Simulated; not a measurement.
The multiplicity was assumed; other spin states weren't computed. def2 core potentials replace the inner electrons of Hf.

Cartesian coordinates (Å):
```xyz
102

Hf     2.4918     0.0121    -0.0072
Hf    -0.0191     2.5209     0.0096
Hf    -0.0079     0.0053     2.5118
Hf    -2.5277     0.0098     0.0139
Hf    -0.0169    -2.4988    -0.0030
Hf    -0.0283     0.0171    -2.5051
O      1.3950     1.4149     1.4079
H      1.9616     1.9728     1.9677
O      1.0223     1.0582    -1.0429
O      1.0323    -1.0365     1.0417
O      1.3841    -1.3923    -1.4132
H      1.9471    -1.9532    -1.9736
O     -1.0569     1.0509     1.0523
O     -1.4314     1.4210    -1.3948
H     -1.9924     1.9813    -1.9580
O     -1.4178    -1.4008     1.4126
H     -1.9759    -1.9662     1.9736
O     -1.0658    -1.0315    -1.0393
O      3.5510     1.9761    -0.0631
O      1.9502     3.5804    -0.0613
C      3.1602     3.1881    -0.1361
C      4.2299     4.2390    -0.3425
H      5.0839     4.0506     0.3359
H      3.8260     5.2559    -0.1951
H      4.6159     4.1468    -1.3786
O      3.5588    -0.0571     1.9569
O      1.9611    -0.0551     3.5644
C      3.1705    -0.1361     3.1684
C      4.2274    -0.3735     4.2254
H      4.2765    -1.4649     4.4226
H      3.9493     0.1225     5.1734
H      5.2209    -0.0414     3.8745
O      3.5523    -1.9548     0.0455
O      1.9503    -3.5581     0.0470
C      3.1609    -3.1657     0.1234
C      4.2192    -4.2226     0.3546
H      3.8981    -5.1976    -0.0544
H      4.3517    -4.3406     1.4505
H      5.1895    -3.9074    -0.0703
O      3.5421     0.0753    -1.9759
O      1.9358     0.0824    -3.5747
C      3.1478     0.1478    -3.1868
C      4.2197     0.3205    -4.2420
H      4.9575    -0.5019    -4.1581
H      4.7707     1.2618    -4.0448
H      3.7847     0.3428    -5.2562
O     -0.0677     3.5744     1.9752
O     -0.0684     1.9706     3.5761
C     -0.1304     3.1826     3.1875
C     -0.2599     4.2570     4.2462
H     -0.4775     3.8185     5.2357
H     -1.0490     4.9759     3.9533
H      0.6904     4.8268     4.2980
O     -1.9845     3.5785     0.0815
O     -3.5869     1.9761     0.0862
C     -3.1964     3.1879     0.1483
C     -4.2613     4.2577     0.2666
H     -5.1797     3.8484     0.7244
H     -4.5148     4.6171    -0.7526
H     -3.8793     5.1223     0.8396
O      0.0343     3.5843    -1.9545
O      0.0286     1.9848    -3.5601
C      0.1090     3.1948    -3.1662
C      0.3407     4.2528    -4.2230
H     -0.0506     5.2321    -3.8933
H     -0.1013     3.9470    -5.1886
H      1.4363     4.3549    -4.3705
O     -1.9720     0.0654     3.5795
O     -3.5776     0.0594     1.9804
C     -3.1841     0.1298     3.1919
C     -4.2564     0.3001     4.2465
H     -5.0049    -0.5109     4.1488
H     -4.7931     1.2521     4.0611
H     -3.8238     0.3037     5.2620
O      0.0582    -1.9617     3.5676
O      0.0568    -3.5617     1.9623
C      0.1392    -3.1715     3.1731
C      0.3831    -4.2281     4.2289
H      0.0040    -5.2119     3.8983
H     -0.0637    -3.9282     5.1944
H      1.4796    -4.3163     4.3784
O     -3.5845    -1.9596    -0.0532
O     -1.9799    -3.5601    -0.0546
C     -3.1917    -3.1695    -0.1307
C     -4.2435    -4.2340    -0.3563
H     -4.2450    -4.4936    -1.4355
H     -5.2481    -3.8654    -0.0829
H     -3.9890    -5.1543     0.2017
O     -3.5948    -0.0465    -1.9484
O     -1.9977    -0.0413    -3.5565
C     -3.2073    -0.1216    -3.1605
C     -4.2655    -0.3525    -4.2174
H     -4.3215    -1.4436    -4.4137
H     -3.9848     0.1416    -5.1656
H     -5.2566    -0.0141    -3.8659
O     -0.0851    -3.5518    -1.9712
O     -0.0934    -1.9473    -3.5716
C     -0.1540    -3.1594    -3.1827
C     -0.2872    -4.2328    -4.2422
H     -0.5418    -3.7952    -5.2234
H     -1.0476    -4.9746    -3.9316
H      0.6767    -4.7757    -4.3250
```
Charge 0, multiplicity 1.

Q: What is the computed vertical ionisation energy (Delta-SCF), HOMO and dipole moment (unnamed code with PBE-D3(BJ)/def2-SVP)?

A: 
```yaml
vertical ionisation energy (Delta-SCF): 7.36 eV
HOMO: -5.90 eV
dipole_moment: 0.39 D
```
